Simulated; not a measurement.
C2Cl2F6Ge (`F[C](F)(F)[Ge]([Cl])([Cl])[C](F)(F)F`), relaxed with RKS PBE0-D4/def2-TZVP from a PBE-D4/def2-SVP geometry. The force threshold is 0.005 eV/Å; the program also tests the step.

The species carries charge 0 and has multiplicity 1.

Start:

```xyz
11

F    -0.383   -2.026    1.040
C     0.677   -1.189    1.022
F     1.598   -1.690    0.172
F     1.211   -1.144    2.255
Ge    0.092    0.638    0.397
Cl   -1.342    1.420    1.798
Cl    1.816    1.924    0.289
C    -0.768    0.544   -1.425
F    -1.192    1.752   -1.835
F    -1.825   -0.296   -1.388
F     0.118    0.069   -2.326
```

| step | energy (eV) | largest force (eV/Å) | largest move (Å) |
| --- | --- | --- | --- |
| 1 | -99917.3555 | 0.688 | 0.000 |
| 2 | -99917.4100 | 0.259 | 0.032 |
| 3 | -99917.4148 | 0.031 | 0.009 |
| 4 | -99917.4150 | 0.011 | 0.006 |
| 5 | -99917.4150 | 0.004 | 0.005 |
| 6 | -99917.4151 | 0.008 | 0.009 |
| 7 (rejected) | -99917.4098 | 0.421 | 0.014 |
| 8 | -99917.4151 | 0.001 | 0.007 |
| 9 | -99917.4151 | 0.002 | 0.014 |

End:

```xyz
11

F    -0.358   -2.022    1.084
C     0.680   -1.185    1.022
F     1.575   -1.700    0.175
F     1.238   -1.126    2.230
Ge    0.084    0.637    0.402
Cl   -1.346    1.384    1.774
Cl    1.778    1.903    0.298
C    -0.764    0.547   -1.424
F    -1.156    1.752   -1.836
F    -1.832   -0.254   -1.407
F     0.100    0.063   -2.319
```

It took 16 s on 4 threads of an AMD EPYC 7R13 on a shared host and a share of an NVIDIA H100 80 GB, with 1.2 GiB of host memory at the peak.
